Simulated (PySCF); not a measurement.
**Computed properties of In(H)2(OH)(MeCN) (C₂H₆InNO), SMILES CC#N.[OH][InH2] (of its parts, which are bonded in the computed structure), neutral, multiplicity 1**

In(H)2(OH)(MeCN) (C2H6InNO), SMILES CC#N.[OH][InH2] (of its parts, which are bonded in the computed structure), neutral, multiplicity 1. The structure is a stationary point at B3LYP-D3(BJ)/def2-SVP. The structure was generated by enumeration; whether it is a known compound was not checked. The def2 effective core potentials stand for the cores of In; spin–orbit coupling is left out. One conformer was computed; it need not be the lowest. All values are computed for the isolated molecule unless a solvent is named; none is compared with measurement here.

**Structure.** All 27 harmonic modes at B3LYP-D3(BJ)/def2-SVP (PySCF) are real, so it is a minimum. With heavy atoms numbered as in [CH3:6][C:7]#[N:8].[InH2:1][OH:4], the shortest bond between them is C7–N8 at 1.160 Å and the longest In1–O4 at 2.065 Å.

**Vibrations.** The strongest infrared lines (harmonic, unscaled, degenerate partners summed) lie at 1813 cm⁻¹ (196 km/mol, H 99 %), 518 cm⁻¹ (146 km/mol, O 66 %, H 19 %, In 14 %), 565 cm⁻¹ (145 km/mol, H 96 %). The softest mode is at 67 cm⁻¹ and the zero-point energy is 44.8 kcal/mol.

**Electronic structure.** ωB97X/def2-TZVP (PySCF) places the frontier levels at -10.16 and 1.18 eV, a gap of 11.34 eV, and gives a dipole moment of 3.17 D and a mean polarisability of 68.5 bohr³. PBE/def2-TZVP (PySCF) at the same geometry gives -6.13 and -1.66 eV, so its gap is 6.87 eV narrower. An orbital gap is neither the optical nor the fundamental gap.

**Excitations.** TDA-B3LYP/def2-SVPD (PySCF) has S1 at 5.58 eV (222 nm, f = 0.003, weak); the most intense of the 10 singlets computed lies at 6.51 eV (f = 0.07). T1 (TDA) is at 5.28 eV, 0.30 eV under S1. TDA-PBE/def2-SVPD (PySCF) puts S1 at 4.65 eV. No vertical singlet excitation falls in the visible range (under 3.1 eV).
